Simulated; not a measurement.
Series BiMe2X: PBE-D4/def2-SVP single points on relaxed structures, gas phase. Core potentials for Bi, no spin–orbit coupling. Binding counts from free atoms in the multiplicity of their measured ground term, without zero-point energy. The structures are stationary points that may keep the symmetry of their start.

| species | atoms | state | geometry | HOMO (eV) | LUMO (eV) | gap (eV) | binding per atom (eV) | point group (within 0.1 Å) |
| --- | --- | --- | --- | --- | --- | --- | --- | --- |
| BiMe2Cl (C2H6BiCl) | 10 | singlet | B3LYP-D4/def2-SVP | -5.93 | -2.06 | 3.86 | 3.50 | – |
| BiMe2Br (C2H6BiBr) | 10 | singlet | PBE0-D4/def2-SVP | -5.85 | -2.17 | 3.69 | 3.46 | Cs |
| BiMe2F (C2H6BiF) | 10 | singlet | PBE0-D4/def2-SVP | -5.90 | -1.65 | 4.25 | 3.59 | – |

The gap (eV) runs from 3.69 (BiMe2Br) to 4.25 (BiMe2F).

Timing: 9 of the runs behind this (inputs of 10 atoms) took 0.8 to 77 s of wall time each (median 3.7 s), on 4 threads of various Arm Neoverse and Intel Xeon processors. The hosts were shared, so the times are rough. The program was a development build.
